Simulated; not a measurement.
These are the eigenvalues of the occupied orbitals of an atom or ion with whole-number occupations (eV). Method: scalar-relativistic Kohn-Sham, LDA (Slater exchange, Perdew-Wang correlation), spin-polarised, spherical densities, finite nucleus; Fermi nuclear charge, rms radius of each element as measured or else 0.836 A^(1/3) + 0.57 fm; computed with a radial shooting solver on a logarithmic mesh with Libxc functionals.

| orbital | eigenvalue |
|---|---|
| 1s down | -157674.9 |
| 1s up | -157674.9 |
| 2s up | -31102.15 |
| 2s down | -31102.07 |
| 2p up | -24551.40 |
| 2p down | -24551.33 |
| 3s up | -8258.886 |
| 3s down | -8257.798 |
| 3p up | -6488.739 |
| 3p down | -6487.580 |
| 3d up | -5236.110 |
| 3d down | -5235.151 |
| 4s up | -2354.988 |
| 4s down | -2354.193 |
| 4p up | -1779.621 |
| 4p down | -1778.878 |
| 4d up | -1302.548 |
| 4d down | -1301.724 |
| 4f up | -832.8961 |
| 4f down | -831.7654 |
| 5s up | -667.5760 |
| 5s down | -664.4660 |
| 5p up | -478.8500 |
| 5p down | -475.1578 |
| 5d up | -309.7471 |
| 5d down | -305.8007 |
| 6s up | -202.4952 |
| 6s down | -199.5445 |
| 5f up | -151.3363 |
| 6p up | -149.0905 |
| 5f down | -147.5416 |
| 6p down | -146.7979 |
| 6f up | -61.1787 |

Which element is it, and in what charge state? The configuration may be excited. Open shells, if any, are filled with parallel spins first.

Answer. Z = 104, rutherfordium, charge +8: Rf8+ in [Rn] 5f9 6f1. The list shows which subshells hold electrons but not how many an open one holds; the 1s level, -5794.4 hartree, gives Z - s = 107.7 by -(Z - s)^2/2, which with screening and relativity narrows Z to a few neighbours, and the depths of the outer levels then fix element, charge and occupations together.

Run time: the run behind this needed 0.35 s of wall time on one thread (processor not recorded).
